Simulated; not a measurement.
The structure below was handed to an optimiser as a first guess. [Al(Me)(OiPr)]+, ligands placed rigidly round Al1: bent 90, second arrangement.

```xyz
16

Al    -0.9091    -0.0773    -2.3126
C     -2.2984    -0.0773    -0.9234
H     -2.6936    -1.0947    -0.8164
H     -3.1079     0.6041    -1.2119
H     -1.8598     0.2513     0.0266
O      0.2256    -0.0773    -1.1779
C      1.1643    -0.0812    -0.0686
C      0.7213    -1.1471     0.9138
C      1.1868     1.3088     0.5353
H      2.1379    -0.3317    -0.4984
H     -0.2453    -0.8864     1.3420
H      1.4489    -1.2327     1.7170
H      0.6412    -2.1118     0.4158
H      1.4143     2.0508    -0.2279
H      0.2220     1.5429     0.9813
H      1.9519     1.3599     1.3053
```
Charge +1, spin multiplicity 1.

Method: B3LYP (VWN5)-D3(BJ)/def2-TZVP, restricted.

After 23 energy evaluations the energy has fallen by 40.8 kcal/mol and the intended bonds are there, in a shape that is linear. The end point (C1): very flat minimum (lowest mode 3i cm⁻¹; its symmetry is not resolved).

Final geometry:
Bonds (Å): Al1–C2 1.915, Al1–O6 1.600, C2–H3 1.092, C2–H4 1.092, C2–H5 1.091, O6–C7 1.459, C7–C8 1.514, C7–C9 1.514, C7–H10 1.091, C8–H11 1.092, C8–H12 1.091, C8–H13 1.090, C9–H14 1.090, C9–H15 1.092, C9–H16 1.091; angles (°): C2–Al1–O6 178.7, Al1–C2–H3 109.4, Al1–C2–H4 109.4, Al1–C2–H5 109.4, H3–C2–H4 109.6, H3–C2–H5 109.6, H4–C2–H5 109.6, Al1–O6–C7 174.7, O6–C7–C8 108.4, O6–C7–C9 108.5, O6–C7–H10 104.6, C8–C7–C9 114.2, C8–C7–H10 110.3, C9–C7–H10 110.3, C7–C8–H11 110.8, C7–C8–H12 109.5, C7–C8–H13 111.2, H11–C8–H12 108.0, H11–C8–H13 109.3, H12–C8–H13 107.9, C7–C9–H14 111.2, C7–C9–H15 110.8, C7–C9–H16 109.5, H14–C9–H15 109.3, H14–C9–H16 107.9, H15–C9–H16 108.0.

Bonds are judged by distance (1.2 times the sum of covalent radii, 1.32 for bridging hydrogen, 1.5 where pieces are held stiffly; atoms across a flat four-ring of two O, N, S or halogen bridges, and doubly bridged s-block atoms, are not joined).
